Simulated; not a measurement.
The mendelevium ion Md13+, configuration [Rn] 5f1 6d1 (not the ground configuration).

Method: scalar-relativistic Kohn-Sham, PBE, spin-polarised, spherical densities, point nucleus; open shells are filled with parallel spins first (spin-orbit coupling, left out, can overturn this in heavy ions); computed with a radial shooting solver on a logarithmic mesh with Libxc functionals.

Energy parts (hartree):
| part | energy |
|---|---|
| total | -35599.6318 |
| kinetic | 44045.9584 |
| electron-nucleus | -91229.3021 |
| Hartree | 12132.6681 |
| exchange-correlation | -548.9563 |

Orbitals (lengths in bohr, moments of r in powers of bohr):
[
 {"orbital": "1s up", "occ.": "1", "eigenvalue (hartree)": "-5401.259", "<r^2>": "0.0001975", "<r>": "0.01176", "<1/r>": "148.2"},
 {"orbital": "1s down", "occ.": "1", "eigenvalue (hartree)": "-5401.259", "<r^2>": "0.0001975", "<r>": "0.01176", "<1/r>": "148.2"},
 {"orbital": "2s up", "occ.": "1", "eigenvalue (hartree)": "-1056.491", "<r^2>": "0.002917", "<r>": "0.04938", "<1/r>": "34.91"},
 {"orbital": "2s down", "occ.": "1", "eigenvalue (hartree)": "-1056.487", "<r^2>": "0.002917", "<r>": "0.04938", "<1/r>": "34.91"},
 {"orbital": "2p up", "occ.": "3", "eigenvalue (hartree)": "-844.5907", "<r^2>": "0.002775", "<r>": "0.04752", "<1/r>": "27.26"},
 {"orbital": "2p down", "occ.": "3", "eigenvalue (hartree)": "-844.5878", "<r^2>": "0.002775", "<r>": "0.04752", "<1/r>": "27.26"},
 {"orbital": "3s up", "occ.": "1", "eigenvalue (hartree)": "-282.3856", "<r^2>": "0.01875", "<r>": "0.1278", "<1/r>": "12.70"},
 {"orbital": "3s down", "occ.": "1", "eigenvalue (hartree)": "-282.3753", "<r^2>": "0.01875", "<r>": "0.1278", "<1/r>": "12.70"},
 {"orbital": "3p up", "occ.": "3", "eigenvalue (hartree)": "-224.8792", "<r^2>": "0.02105", "<r>": "0.1346", "<1/r>": "10.60"},
 {"orbital": "3p down", "occ.": "3", "eigenvalue (hartree)": "-224.8681", "<r^2>": "0.02105", "<r>": "0.1346", "<1/r>": "10.60"},
 {"orbital": "3d up", "occ.": "5", "eigenvalue (hartree)": "-182.6254", "<r^2>": "0.01770", "<r>": "0.1231", "<1/r>": "9.711"},
 {"orbital": "3d down", "occ.": "5", "eigenvalue (hartree)": "-182.6155", "<r^2>": "0.01770", "<r>": "0.1231", "<1/r>": "9.711"},
 {"orbital": "4s up", "occ.": "1", "eigenvalue (hartree)": "-83.37163", "<r^2>": "0.08475", "<r>": "0.2741", "<1/r>": "5.570"},
 {"orbital": "4s down", "occ.": "1", "eigenvalue (hartree)": "-83.36370", "<r^2>": "0.08475", "<r>": "0.2741", "<1/r>": "5.570"},
 {"orbital": "4p up", "occ.": "3", "eigenvalue (hartree)": "-64.66508", "<r^2>": "0.1021", "<r>": "0.2999", "<1/r>": "4.747"},
 {"orbital": "4p down", "occ.": "3", "eigenvalue (hartree)": "-64.65825", "<r^2>": "0.1021", "<r>": "0.2999", "<1/r>": "4.747"},
 {"orbital": "4d up", "occ.": "5", "eigenvalue (hartree)": "-48.55293", "<r^2>": "0.1101", "<r>": "0.3096", "<1/r>": "4.281"},
 {"orbital": "4d down", "occ.": "5", "eigenvalue (hartree)": "-48.54492", "<r^2>": "0.1101", "<r>": "0.3096", "<1/r>": "4.282"},
 {"orbital": "4f up", "occ.": "7", "eigenvalue (hartree)": "-32.41297", "<r^2>": "0.1031", "<r>": "0.2982", "<1/r>": "3.946"},
 {"orbital": "4f down", "occ.": "7", "eigenvalue (hartree)": "-32.40162", "<r^2>": "0.1030", "<r>": "0.2982", "<1/r>": "3.946"},
 {"orbital": "5s up", "occ.": "1", "eigenvalue (hartree)": "-27.02972", "<r^2>": "0.3359", "<r>": "0.5486", "<1/r>": "2.614"},
 {"orbital": "5s down", "occ.": "1", "eigenvalue (hartree)": "-26.99534", "<r^2>": "0.3356", "<r>": "0.5484", "<1/r>": "2.615"},
 {"orbital": "5p up", "occ.": "3", "eigenvalue (hartree)": "-20.86220", "<r^2>": "0.4265", "<r>": "0.6173", "<1/r>": "2.234"},
 {"orbital": "5p down", "occ.": "3", "eigenvalue (hartree)": "-20.82201", "<r^2>": "0.4262", "<r>": "0.6170", "<1/r>": "2.235"},
 {"orbital": "5d up", "occ.": "5", "eigenvalue (hartree)": "-15.07975", "<r^2>": "0.5389", "<r>": "0.6913", "<1/r>": "1.932"},
 {"orbital": "5d down", "occ.": "5", "eigenvalue (hartree)": "-15.03622", "<r^2>": "0.5384", "<r>": "0.6910", "<1/r>": "1.933"},
 {"orbital": "5f up", "occ.": "1", "eigenvalue (hartree)": "-9.48918", "<r^2>": "0.7508", "<r>": "0.8104", "<1/r>": "1.586"},
 {"orbital": "5f down", "occ.": "0", "eigenvalue (hartree)": "-9.44219", "<r^2>": "0.7494", "<r>": "0.8096", "<1/r>": "1.588"},
 {"orbital": "6s up", "occ.": "1", "eigenvalue (hartree)": "-10.76332", "<r^2>": "1.230", "<r>": "1.054", "<1/r>": "1.296"},
 {"orbital": "6s down", "occ.": "1", "eigenvalue (hartree)": "-10.71275", "<r^2>": "1.228", "<r>": "1.053", "<1/r>": "1.297"},
 {"orbital": "6p up", "occ.": "3", "eigenvalue (hartree)": "-8.71748", "<r^2>": "1.606", "<r>": "1.204", "<1/r>": "1.109"},
 {"orbital": "6p down", "occ.": "3", "eigenvalue (hartree)": "-8.66327", "<r^2>": "1.606", "<r>": "1.204", "<1/r>": "1.110"},
 {"orbital": "6d up", "occ.": "1", "eigenvalue (hartree)": "-6.69340", "<r^2>": "2.183", "<r>": "1.401", "<1/r>": "0.9416"},
 {"orbital": "6d down", "occ.": "0", "eigenvalue (hartree)": "-6.63968", "<r^2>": "2.190", "<r>": "1.403", "<1/r>": "0.9404"},
 {"orbital": "6f up", "occ.": "0", "eigenvalue (hartree)": "-4.77129", "<r^2>": "3.344", "<r>": "1.728", "<1/r>": "0.7630"},
 {"orbital": "6f down", "occ.": "0", "eigenvalue (hartree)": "-4.72639", "<r^2>": "3.365", "<r>": "1.733", "<1/r>": "0.7594"},
 {"orbital": "7s up", "occ.": "0", "eigenvalue (hartree)": "-5.65251", "<r^2>": "3.726", "<r>": "1.837", "<1/r>": "0.7338"},
 {"orbital": "7s down", "occ.": "0", "eigenvalue (hartree)": "-5.61382", "<r^2>": "3.738", "<r>": "1.840", "<1/r>": "0.7314"},
 {"orbital": "7p up", "occ.": "0", "eigenvalue (hartree)": "-4.81679", "<r^2>": "4.741", "<r>": "2.071", "<1/r>": "0.6443"},
 {"orbital": "7p down", "occ.": "0", "eigenvalue (hartree)": "-4.78200", "<r^2>": "4.745", "<r>": "2.072", "<1/r>": "0.6439"}
]

The highest occupied level is 6d up at -182.14 eV. The configuration is held as typed, so some empty levels lie below it. The density falls to 0.001 e/bohr^3 at r = 2.55 bohr. Summed over all electrons, <r^2> = 27.33 bohr^2, which gives a Langevin (diamagnetic) susceptibility term of -21.6 x 10^-6 cm^3/mol. Spin moment in Bohr magnetons: 2.

Timing: the calculation behind this took 0.42 s (wall time) on one thread (processor not recorded).
